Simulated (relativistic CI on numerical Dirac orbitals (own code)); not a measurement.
Cubic crystal-field splitting of Th3+ by operator equivalents

Problem. Th3+ (5f) sits in a cubic field with the Wybourne parameters B⁴₀ = -5050 and B⁶₀ = 1360 cm⁻¹. Find the levels of its ground J multiplet, neglecting the mixing with the other J.

Working.
1. One f electron has the ground level ²F5/2 with g_J = 6/7 and the Stevens factor β = 2/315. Rank 6 cannot act within J = 5/2.
2. Stevens form: B₄ = β B⁴₀/8 = -4.0079 cm⁻¹, in H = B₄(O₄⁰ + 5O₄⁴).
3. The eigenvalues of O₄⁰ + 5O₄⁴ for J = 5/2 are −240 (Γ7 doublet) and +120 (Γ8 quartet): E(Γ7) = 961.9, E(Γ8) = -481.0 cm⁻¹.
4. Order and energies above the lowest: Γ8 0.0, Γ7 1442.9 cm⁻¹. The Γ8 quartet has no single g value.

Check. Diagonalising spin-orbit coupling (free-ion gap 3835 cm⁻¹, from a Dirac-Coulomb-Breit calculation) and field together in all 14 states gives Γ8 0.0, Γ7 1020.3 cm⁻¹. The other multiplet starts at 3722 cm⁻¹; the differences from the hand values come from J mixing and grow with the ratio of the field to that gap. Here they are large, so operator equivalents within one J are not enough.
